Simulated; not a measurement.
BC₅. Charge 0, multiplicity 2. Geometry PBE-D4/def2-SVP; atoms count from 1.

Cartesian coordinates in Å:
```
B 0.7396 -3.1788 0.6511
C 0.4257 -1.8489 0.3777
C -0.4344 1.8759 -0.3838
C 0.1384 -0.6086 0.1240
C -0.7220 3.1326 -0.6402
C -0.1473 0.6278 -0.1288
```

The charge 0 doublet is spin-contaminated (final ⟨S²⟩ up to 1.79, 0.75 for a pure state). The geometry of the doublet was relaxed on an unsound state (⟨S²⟩ 1.76, where a pure state has 0.75). Another isomer (doublet) lies 1.02 eV lower at PBE0-D4/def2-TZVP; other spin states weren't run for this one.

(1) Estimate the Mulliken populations from the PBE0/def2-TZVP orbitals of the program.

(2) Where does the spin sit?

(3) And the Mayer bond orders between bonded heavy atoms (over 0.3)?

Answers

(1) 
```
atom  charge (e)  spin (α − β)
  B1        0.02          1.20
  C2       -0.02         -0.06
  C3        0.19          0.01
  C4        0.08          0.00
  C5       -0.28         -0.08
  C6        0.02         -0.07
```
Mulliken values and Mayer orders depend strongly on the basis.

(2) Summed by element: B 1.20, C -0.20, of 1 unpaired in all. Largest on single atoms: B1 1.20, C5 -0.08, C6 -0.07.

(3) B1–C2 1.89 (1.39 Å); C2–C4 1.88 (1.30 Å); C3–C5 1.30 (1.31 Å); C3–C6 1.99 (1.31 Å); C4–C6 1.94 (1.29 Å).
